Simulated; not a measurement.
Rf3+, configuration [Rn] 5f14 7s1 (the NIST ground configuration). Method: Dirac Kohn-Sham, LDA (Slater exchange, Perdew-Wang correlation), spin-unpolarised, spherical densities, finite nucleus; Fermi nuclear charge, rms radius 5.95 fm (estimated from 0.836 A^(1/3) + 0.57 fm); computed with a radial shooting solver on a logarithmic mesh with Libxc functionals.

Normalised radial functions P(r) = r R(r) (large component), r in bohr:

```
   r/bohr * 6p1/2, o 6p3/2, + 5f5/2 (the largest magnitude, 1.11, reaches the edge; | marks zero, & curves that meet)
0.0008945                             &*
 0.001222                             &*
  0.00167                             &*
 0.002281                             &*
 0.003091                             & *
 0.004223                             +o*
 0.005769                             +o *
 0.007882                             + o*
  0.01068                             + o *
  0.01459                             +  o *
  0.01994                             +   o*
  0.02702                             +   *o
  0.03691                             |+* o
  0.05043                          *  |o+
  0.06889                      *   o  |   +
  0.09337                       &     |      +
   0.1276                         o   *           +
   0.1743                             |   o    *     +
   0.2381                             |      *o    +
   0.3226                        *    |o +
   0.4408               *+  o         |
   0.6022    +              o      *  |
   0.8227  +                          |      o         *
    1.115        +                    |                    o    *
    1.523                 +           |                   * o
    2.081                        +    |        *    o
     2.82                           + | *  o
    3.853                             &o
    5.263                             &
    7.191                             &
```

6p1/2: eigenvalue -78.148 eV, 4 radial nodes at r = 0.0418, 0.126, 0.289, 0.634 bohr, <r> = 1.25 bohr, 90 % of the charge inside 1.80 bohr. 6p3/2: eigenvalue -57.112 eV, 4 radial nodes at r = 0.0534, 0.149, 0.335, 0.736 bohr, <r> = 1.51 bohr, 90 % of the charge inside 2.17 bohr. 5f5/2: eigenvalue -47.422 eV, 1 radial node at r = 0.341 bohr, <r> = 0.923 bohr, 90 % of the charge inside 1.44 bohr.

The run behind this took 0.22 s on one thread (processor not recorded).
